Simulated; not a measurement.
The input:
Input:
```yaml
crystal:
  periodic: [false, false, false]
  atoms:
    - {symbol: S, position_ang: [0.00000000, 0.00000000, 0.00000000]}
basis:
  gaussian:
    orbitals: cc-pVDZ
magnetization: {spin_polarized: true, initial_magnetization: 2}
correlation: {method: ccsd_t}
```

**Question.** What does this run give for the total energy, coupled-cluster correlation energy (without the perturbative part)?

**Answer.** 
```yaml
total_energy: -397.6006 Eh
coupled-cluster correlation energy (without the perturbative part): -0.1026 Eh
```
